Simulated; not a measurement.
One change: `N=C(O)[SiH2][SeH]` becomes `CNC(=N)O`.

PBE0-D4/def2-TZVP geometries, multiplicity 1. Each molecule was computed in one conformer, which needn't be the lowest.

Scalar relativity is left out up to krypton. Spin–orbit coupling is left out; it splits and shifts lone-pair levels of the heavy atoms by tenths of an eV.

```json
{"property": "size of the dipole moment (B3LYP/def2-TZVPP) / D", "`N=C(O)[SiH2][SeH]`": "2.07"}
{"property": "HOMO–LUMO gap (PBE0/def2-TZVPP) / eV", "`N=C(O)[SiH2][SeH]`": "6.34"}
{"property": "HOMO energy (ωB97M-V/def2-TZVPP) / eV", "`N=C(O)[SiH2][SeH]`": "-9.27"}
{"property": "LUMO energy (PBE/def2-TZVPP) / eV", "`N=C(O)[SiH2][SeH]`": "-1.70"}
{"property": "LUMO energy (PBE0/def2-TZVPP) / eV", "`N=C(O)[SiH2][SeH]`": "-0.76"}
{"property": "LUMO energy (ωB97M-V/def2-TZVPP) / eV", "`N=C(O)[SiH2][SeH]`": "1.24"}
```

Question: What does the change do to each property? (Estimate.)

Answer: The calculation gave: 
```json
{"property": "size of the dipole moment (B3LYP/def2-TZVPP) / D", "`CNC(=N)O`": "1.68", "shift": "-0.39"}
{"property": "HOMO–LUMO gap (PBE0/def2-TZVPP) / eV", "`CNC(=N)O`": "7.42", "shift": "1.08"}
{"property": "HOMO energy (ωB97M-V/def2-TZVPP) / eV", "`CNC(=N)O`": "-8.98", "shift": "0.29"}
{"property": "LUMO energy (PBE/def2-TZVPP) / eV", "`CNC(=N)O`": "-0.13", "shift": "1.57"}
{"property": "LUMO energy (PBE0/def2-TZVPP) / eV", "`CNC(=N)O`": "0.73", "shift": "1.49"}
{"property": "LUMO energy (ωB97M-V/def2-TZVPP) / eV", "`CNC(=N)O`": "2.15", "shift": "0.91"}
```

With PBE0 the HOMO rises by 0.41 eV and the LUMO rises by 1.49 eV, so the gap widens by about 1.08 eV. PBE moves the HOMO by 0.57 eV and ωB97M-V by 0.29 eV. Dipoles are sizes alone; their direction can turn.

B3LYP here is the variant with VWN-RPA as its local correlation; programs differ in this.

Positive LUMOs are unbound, so they and the gaps depend on the basis.

Wall times of runs on species here (10 to 11 atoms): PBE0-D4/def2-TZVPP single point (2 runs), 2.2 to 4.3 s each; wB97M-V/def2-TZVPP single point (2 runs), 8 to 16 s each; PBE0-D4/def2-TZVP relaxation (2 runs), 25 to 83 s each. They ran on 4 threads of Arm Neoverse V1 or Arm Neoverse V2. The hosts were shared with other jobs. The program was a development build.
